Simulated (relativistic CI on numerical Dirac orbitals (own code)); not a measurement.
**Po25+: computed level list**

Calculated at this level of theory: Dirac-Coulomb-Breit CI, separate exchange-only KLI orbitals for each configuration, a model potential for QED, unscaled Slater integrals (own radial code, finite nucleus).

CI space (outside the closed core [Ar] 3d10): 4s²4p⁶4d¹⁰4f¹³, 4s²4p⁶4d¹⁰4f¹²5s, 4s²4p⁶4d¹⁰4f¹¹5s², 4s²4p⁶4d¹⁰4f¹²5p, 4s²4p⁶4d⁹4f¹⁴, 4s²4p⁶4d¹⁰4f¹¹5s5p, 4s²4p⁶4d¹⁰4f¹¹5p², 4s²4p⁶4d¹⁰4f¹¹5s5d, 4s²4p⁶4d¹⁰4f¹²5d, 4s²4p⁶4d⁹4f¹²5s², 4s²4p⁵4d¹⁰4f¹⁴, 4s²4p⁶4d¹⁰4f¹²6s, 4s²4p⁶4d⁹4f¹³5p, 4s²4p⁶4d¹⁰4f¹²5g, 4s4p⁶4d¹⁰4f¹⁴, 4s²4p⁶4d¹⁰4f¹²6d. Levels of other configurations are missing.

The lowest level is 4s²4p⁶4d¹⁰4f¹³ ²F°7/2, with 100 % of that term; Hund's rules for 4s²4p⁶4d¹⁰4f¹³ give ²F° with J = 7/2, in agreement.

```
No.     Configuration  Term     J  E (cm⁻¹)    %  Landé g         jj configuration (%)
  1    4s²4p⁶4d¹⁰4f¹³   ²F°   7/2         0  100    1.139                4f7/2^7 (100)
  2    4s²4p⁶4d¹⁰4f¹³   ²F°   5/2     49439  100    0.853        4f5/2^5 4f7/2^8 (100)
  3  4s²4p⁶4d¹⁰4f¹²5s    ⁴H  13/2    597722   97    1.224              4f7/2^6 5s (95)
  4  4s²4p⁶4d¹⁰4f¹²5s    ²H  11/2    608436   52    1.101              4f7/2^6 5s (92)
  5  4s²4p⁶4d¹⁰4f¹²5s    ⁴F   9/2    612083   66    1.249              4f7/2^6 5s (99)
  6  4s²4p⁶4d¹⁰4f¹²5s    ²G   7/2    618700   39    1.026              4f7/2^6 5s (97)
  7  4s²4p⁶4d¹⁰4f¹²5s    ⁴F   3/2    647931   47    0.662              4f7/2^6 5s (80)
  8  4s²4p⁶4d¹⁰4f¹²5s    ⁴H   9/2    648500   80    0.973      4f5/2^5 4f7/2^7 5s (98)
  9  4s²4p⁶4d¹⁰4f¹²5s    ²D   5/2    648757   43    1.170              4f7/2^6 5s (82)
 10  4s²4p⁶4d¹⁰4f¹²5s    ⁴H  11/2    650377   55    1.110      4f5/2^5 4f7/2^7 5s (96)
 11  4s²4p⁶4d¹⁰4f¹²5s    ⁴F   7/2    658866   56    1.026      4f5/2^5 4f7/2^7 5s (97)
 12  4s²4p⁶4d¹⁰4f¹²5s    ²G   9/2    663618   38    1.096      4f5/2^5 4f7/2^7 5s (99)
 13  4s²4p⁶4d¹⁰4f¹²5s    ⁴F   5/2    668001   48    0.993      4f5/2^5 4f7/2^7 5s (89)
 14  4s²4p⁶4d¹⁰4f¹²5s    ²F   7/2    668727   59    1.071      4f5/2^5 4f7/2^7 5s (94)
 15  4s²4p⁶4d¹⁰4f¹²5s    ⁴P   5/2    698422   55    1.278      4f5/2^5 4f7/2^7 5s (82)
 16  4s²4p⁶4d¹⁰4f¹²5s    ⁴F   3/2    700209   37    1.024      4f5/2^5 4f7/2^7 5s (61)
 17  4s²4p⁶4d¹⁰4f¹²5s    ⁴P   1/2    703499   76    2.415              4f7/2^6 5s (77)
 18  4s²4p⁶4d¹⁰4f¹²5s    ⁴H   7/2    703692   50    0.797      4f5/2^4 4f7/2^8 5s (93)
 19  4s²4p⁶4d¹⁰4f¹²5s    ²H   9/2    709788   49    0.991      4f5/2^4 4f7/2^8 5s (98)
 20  4s²4p⁶4d¹⁰4f¹²5s    ²I  13/2    711295   97    1.077      4f5/2^5 4f7/2^7 5s (95)
 21  4s²4p⁶4d¹⁰4f¹²5s    ²I  11/2    711563   97    0.925      4f5/2^5 4f7/2^7 5s (96)
 22  4s²4p⁶4d¹⁰4f¹²5s    ⁴P   3/2    720582   72    1.565      4f5/2^5 4f7/2^7 5s (93)
 23  4s²4p⁶4d¹⁰4f¹²5s    ²P   1/2    731357   85    0.946      4f5/2^5 4f7/2^7 5s (91)
 24  4s²4p⁶4d¹⁰4f¹²5s    ²D   5/2    744395   50    1.231      4f5/2^4 4f7/2^8 5s (87)
 25  4s²4p⁶4d¹⁰4f¹²5s    ²P   3/2    748362   45    1.001      4f5/2^4 4f7/2^8 5s (70)
 26  4s²4p⁶4d¹⁰4f¹²5s    ²S   1/2    833227   80    1.968      4f5/2^4 4f7/2^8 5s (85)
 27  4s²4p⁶4d¹⁰4f¹²5p   ⁴G°  11/2   1032149   62    1.204           4f7/2^6 5p1/2 (95)
 28  4s²4p⁶4d¹⁰4f¹²5p   ²I°  13/2   1038105   44    1.118           4f7/2^6 5p1/2 (95)
 29  4s²4p⁶4d¹⁰4f¹²5p   ²F°   7/2   1045511   32    1.192          4f7/2^6 5p1/2 (100)
 30  4s²4p⁶4d¹⁰4f¹²5p   ²G°   9/2   1049367   34    1.087          4f7/2^6 5p1/2 (100)
 31  4s²4p⁶4d¹⁰4f¹²5p   ²D°   3/2   1080608   43    0.974           4f7/2^6 5p1/2 (87)
 32  4s²4p⁶4d¹⁰4f¹²5p   ²F°   5/2   1082129   44    0.874           4f7/2^6 5p1/2 (86)
 33  4s²4p⁶4d¹⁰4f¹²5p   ⁴I°  11/2   1082147   54    0.993  4f5/2^5 4f7/2^7 5p1/2 (100)
 34  4s²4p⁶4d¹⁰4f¹²5p   ⁴G°   9/2   1083494   34    1.045   4f5/2^5 4f7/2^7 5p1/2 (99)
 35  4s²4p⁶4d¹⁰4f¹²5p   ⁴G°   7/2   1092883   32    1.024   4f5/2^5 4f7/2^7 5p1/2 (99)
 36  4s²4p⁶4d¹⁰4f¹²5p   ²H°   9/2   1097225   31    0.992   4f5/2^5 4f7/2^7 5p1/2 (97)
 37  4s²4p⁶4d¹⁰4f¹²5p   ⁴F°   5/2   1098803   40    1.139   4f5/2^5 4f7/2^7 5p1/2 (98)
 38  4s²4p⁶4d¹⁰4f¹²5p   ²F°   7/2   1104227   29    1.056   4f5/2^5 4f7/2^7 5p1/2 (99)
 39  4s²4p⁶4d¹⁰4f¹²5p   ⁴P°   3/2   1130663   28    1.221   4f5/2^5 4f7/2^7 5p1/2 (76)
 40  4s²4p⁶4d¹⁰4f¹²5p   ⁴G°   5/2   1134111   28    1.037   4f5/2^5 4f7/2^7 5p1/2 (71)
 41  4s²4p⁶4d¹⁰4f¹²5p   ⁴I°   9/2   1136406   43    0.866   4f5/2^4 4f7/2^8 5p1/2 (96)
 42  4s²4p⁶4d¹⁰4f¹²5p   ⁴D°   1/2   1137505   44    0.663           4f7/2^6 5p1/2 (85)
 43  4s²4p⁶4d¹⁰4f¹²5p   ²K°  13/2   1143181   74    0.968   4f5/2^5 4f7/2^7 5p1/2 (95)
 44  4s²4p⁶4d¹⁰4f¹²5p   ²H°  11/2   1147290   66    1.039   4f5/2^5 4f7/2^7 5p1/2 (95)
 45  4s²4p⁶4d¹⁰4f¹²5p   ²G°   7/2   1149408   39    0.915   4f5/2^4 4f7/2^8 5p1/2 (98)
```

Energies count from the lowest computed level; ° marks odd parity. Filled j subshells are mostly left out of the jj labels.

The mean weight of the leading LS term, summed over parents, in these 45 levels is 55 %, and that of the leading jj configuration (from the same eigenvectors) 91 %, so the LS labels are nominal.

At this charge transitions that keep the count of f electrons are usually good to a few per cent. Terms inside the open d or f shell come out too wide with unscaled integrals, by 10 to 20 % near the neutral atom and by less at high charge. Levels that differ in their count of f electrons can be misplaced by several ten thousand cm⁻¹, since the correlation energy of f electrons is missing or only estimated; rates across such gaps can be off by orders of magnitude.

LS names give the leading component of a level, which can be under half, so a name can repeat, a term be missing and a line seem to break the LS rules.

The calculation behind this took 2.3 s on one thread (processor not recorded).
